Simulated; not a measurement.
All-electron atom: Ra65+ in [Ar] 3d5. Calculated with a radial shooting solver on a logarithmic mesh with Libxc functionals: Dirac Kohn-Sham, PBEsol, spin-unpolarised, spherical densities, point nucleus; open shells are shared between the two j in proportion to 2j + 1.

Unscreened Slater integrals over Kohn-Sham orbitals (cm^-1). Large and small components are both included. Empty in this configuration: 4s1/2.

| integral | value |
|---|---|
| F0(3d5/2,3d5/2) | 1431000 |
| F2(3d5/2,3d5/2) | 741300 |
| F4(3d5/2,3d5/2) | 479930 |
| F0(3d5/2,3d3/2) | 1454400 |
| F2(3d5/2,3d3/2) | 748070 |
| G2(3d5/2,3d3/2) | 726580 |
| G4(3d5/2,3d3/2) | 470060 |
| F0(3d5/2,3p3/2) | 1322200 |
| F2(3d5/2,3p3/2) | 629550 |
| G1(3d5/2,3p3/2) | 651090 |
| G3(3d5/2,3p3/2) | 440600 |
| F0(3d5/2,3p1/2) | 1399900 |
| G3(3d5/2,3p1/2) | 499540 |
| F0(3d5/2,4s1/2) | 842300 |
| G2(3d5/2,4s1/2) | 82940 |
| F0(3d3/2,3d3/2) | 1479600 |
| F2(3d3/2,3d3/2) | 756900 |
| F0(3d3/2,3p3/2) | 1340500 |
| F2(3d3/2,3p3/2) | 626060 |
| G1(3d3/2,3p3/2) | 632510 |
| G3(3d3/2,3p3/2) | 427740 |
| F0(3d3/2,3p1/2) | 1422100 |
| G1(3d3/2,3p1/2) | 768560 |
| F0(3d3/2,4s1/2) | 848040 |
| G2(3d3/2,4s1/2) | 81735 |
| F0(3p3/2,3p3/2) | 1260500 |
| F2(3p3/2,3p3/2) | 624240 |
| F0(3p3/2,3p1/2) | 1322600 |
| G2(3p3/2,3p1/2) | 619220 |
| F0(3p3/2,4s1/2) | 823660 |
| G1(3p3/2,4s1/2) | 88098 |
| F0(3p1/2,3p1/2) | 1400000 |
| F0(3p1/2,4s1/2) | 842310 |
| G1(3p1/2,4s1/2) | 89042 |
| F0(4s1/2,4s1/2) | 676530 |

The calculation behind this took 0.12 s of wall time on one thread of Arm Neoverse N1. The host was shared, so the time is rough.
